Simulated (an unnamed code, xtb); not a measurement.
One start relaxed at several levels (xtb for GFN2-xTB, else the unnamed code in def2-TZVP; the unnamed code runs restricted): TiCl4 (intended: SMILES [Cl][Ti]([Cl])([Cl])[Cl]), every atom displaced at random, sigma 0.10 A.

```xyz
5

Ti    -0.1663    -0.0007    -0.0895
Cl     0.0055     0.3359    -1.9400
Cl     0.0960     1.9012     1.2115
Cl    -1.7065    -0.9285     0.4528
Cl     1.7714    -1.3077     0.3653
```
Charge 0, spin multiplicity 1.

Bonds are judged by distance (1.2 times the sum of covalent radii, 1.32 for bridging hydrogen, 1.5 where pieces are held stiffly; atoms across a flat four-ring of two O, N, S or halogen bridges, and doubly bridged s-block atoms, are not joined).

```csv
level,first stationary point,lowering from it (kcal/mol),final structure,point group,Cl–Ti bonds (Å),lowest mode (cm⁻¹),"rough cost (core-s, shared machine)"
GFN2-xTB,minimum,0.0,same bonds,Td,2.111,109,-
PBE,minimum,0.0,same bonds,Td,2.182 to 2.183,110,200
PBE0,minimum,0.0,same bonds,Td,[?],[?],300
```

Estimate the withheld PBE0 entries.


- PBE0, Cl–Ti bonds (Å): 2.163
- PBE0, lowest mode (cm⁻¹): 114
